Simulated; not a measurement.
Al2(mu-Br)2(Me)4 (C₄H₁₂Al₂Br₂), SMILES [CH3][Al]([CH3])[Br].[CH3][Al]([CH3])[Br] (of the two monomers; the molecule is their bridged dimer), neutral, multiplicity 1. Atoms are numbered in the order given.

```xyz
20

Al     0.0000     1.7207    -0.0068
Al     0.0000    -1.7207    -0.0068
Br    -1.7980     0.0000     0.0113
C      0.0000     2.5858     1.7370
H      0.8884     3.2277     1.8597
H      0.0000     1.8540     2.5599
H     -0.8884     3.2277     1.8597
C      0.0000     2.5472    -1.7694
H      0.8885     3.1862    -1.9063
H     -0.8885     3.1862    -1.9063
H      0.0000     1.7974    -2.5759
Br     1.7980     0.0000     0.0113
C      0.0000    -2.5858     1.7370
H      0.8884    -3.2277     1.8597
H     -0.8884    -3.2277     1.8597
H      0.0000    -1.8540     2.5599
C      0.0000    -2.5472    -1.7694
H      0.8885    -3.1862    -1.9063
H      0.0000    -1.7974    -2.5759
H     -0.8885    -3.1862    -1.9063
```

The structure is a stationary point at PBE0-D3(BJ)/def2-SVP. The isomer is the one that the SMILES or the coordinates give; other isomers of the formula were not compared.

Two levels are set side by side: PBE-D3(BJ)/def2-SVP and PBE0-D3(BJ)/def2-SVP. Each level has its own optimised geometry; the coordinates shown are those of the second. Differences are taken from unrounded values.

```json
[
 {"quantity": "mean bond length (Å)", "PBE0-D3(BJ)": "1.548", "PBE-D3(BJ)": "1.559", "PBE-D3(BJ) minus PBE0-D3(BJ)": "0.010"},
 {"quantity": "bond Al1–Br3 (Å)", "PBE0-D3(BJ)": "2.489", "PBE-D3(BJ)": "2.507", "PBE-D3(BJ) minus PBE0-D3(BJ)": "0.018"},
 {"quantity": "bond Al1–C4 (Å)", "PBE0-D3(BJ)": "1.947", "PBE-D3(BJ)": "1.958", "PBE-D3(BJ) minus PBE0-D3(BJ)": "0.011"},
 {"quantity": "bond Al1–C8 (Å)", "PBE0-D3(BJ)": "1.947", "PBE-D3(BJ)": "1.958", "PBE-D3(BJ) minus PBE0-D3(BJ)": "0.011"},
 {"quantity": "bond Al1–Br12 (Å)", "PBE0-D3(BJ)": "2.489", "PBE-D3(BJ)": "2.507", "PBE-D3(BJ) minus PBE0-D3(BJ)": "0.018"},
 {"quantity": "bond Al2–Br3 (Å)", "PBE0-D3(BJ)": "2.489", "PBE-D3(BJ)": "2.507", "PBE-D3(BJ) minus PBE0-D3(BJ)": "0.018"},
 {"quantity": "bond Al2–Br12 (Å)", "PBE0-D3(BJ)": "2.489", "PBE-D3(BJ)": "2.507", "PBE-D3(BJ) minus PBE0-D3(BJ)": "0.018"},
 {"quantity": "bond Al2–C13 (Å)", "PBE0-D3(BJ)": "1.947", "PBE-D3(BJ)": "1.958", "PBE-D3(BJ) minus PBE0-D3(BJ)": "0.011"},
 {"quantity": "bond Al2–C17 (Å)", "PBE0-D3(BJ)": "1.947", "PBE-D3(BJ)": "1.958", "PBE-D3(BJ) minus PBE0-D3(BJ)": "0.011"},
 {"quantity": "bond C4–H5 (Å)", "PBE0-D3(BJ)": "1.103", "PBE-D3(BJ)": "1.111", "PBE-D3(BJ) minus PBE0-D3(BJ)": "0.008"},
 {"quantity": "bond C4–H6 (Å)", "PBE0-D3(BJ)": "1.101", "PBE-D3(BJ)": "1.109", "PBE-D3(BJ) minus PBE0-D3(BJ)": "0.008"},
 {"quantity": "bond C4–H7 (Å)", "PBE0-D3(BJ)": "1.103", "PBE-D3(BJ)": "1.111", "PBE-D3(BJ) minus PBE0-D3(BJ)": "0.008"},
 {"quantity": "bond C8–H9 (Å)", "PBE0-D3(BJ)": "1.103", "PBE-D3(BJ)": "1.111", "PBE-D3(BJ) minus PBE0-D3(BJ)": "0.008"},
 {"quantity": "bond C8–H10 (Å)", "PBE0-D3(BJ)": "1.103", "PBE-D3(BJ)": "1.111", "PBE-D3(BJ) minus PBE0-D3(BJ)": "0.008"},
 {"quantity": "bond C8–H11 (Å)", "PBE0-D3(BJ)": "1.101", "PBE-D3(BJ)": "1.109", "PBE-D3(BJ) minus PBE0-D3(BJ)": "0.008"},
 {"quantity": "bond C13–H14 (Å)", "PBE0-D3(BJ)": "1.103", "PBE-D3(BJ)": "1.111", "PBE-D3(BJ) minus PBE0-D3(BJ)": "0.008"},
 {"quantity": "bond C13–H15 (Å)", "PBE0-D3(BJ)": "1.103", "PBE-D3(BJ)": "1.111", "PBE-D3(BJ) minus PBE0-D3(BJ)": "0.008"}
]
```

GGA bonds tend to be longer and softer than those of functionals with exact exchange. Differences between two approximate levels are no errors against the true value.
